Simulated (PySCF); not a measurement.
# SMILES CCB(Cl)Cl, C$_{2}$H$_{5}$BCl$_{2}$

Cartesian coordinates in Å; atom numbers follow the order of the lines, from 1:
```xyz
10

C    -1.1721    0.4724    0.0110
C     0.0279   -0.3503    0.4547
B     1.3239   -0.2563   -0.4018
Cl    1.4753    0.8325   -1.7622
Cl    2.7082   -1.2564   -0.0039
H    -0.9332    1.5371   -0.0229
H    -1.5023    0.1842   -0.9890
H    -2.0147    0.3394    0.6924
H     0.3245   -0.0823    1.4790
H    -0.2301   -1.4144    0.5318
```

Computed with quadratic response CAM-B3LYP/def2-TZVPD first hyperpolarisability, Taylor convention, gas phase (PySCF). Geometry: PBE0-D3(BJ)/def2-TZVP.

Q: Give the tensor of the second harmonic β(−2ω;ω,ω) at 1907 nm in the axes of these coordinates.

A: In au, Taylor convention; rows are the first index (the induced dipole):
|  | xx | yy | zz | xy | xz | yz |
| --- | --- | --- | --- | --- | --- | --- |
| x | -16.9 | +16.0 | -11.1 | -23.6 | +35.1 | -8.8 |
| y | -23.6 | +4.7 | +24.7 | +16.1 | -8.9 | -14.5 |
| z | +35.1 | -14.5 | -19.4 | -8.9 | -11.0 | +24.6 |

Norm of βᵢ = ⅓ Σⱼ (βᵢⱼⱼ + βⱼᵢⱼ + βⱼⱼᵢ): 13.2 au, hyper-Rayleigh value 31.3 au.

Run time: the PySCF run behind this (10 atoms in its input) took 50 s on one thread of Arm Neoverse N1, with a peak memory of 0.87 GiB. The host was shared, so the time is rough.
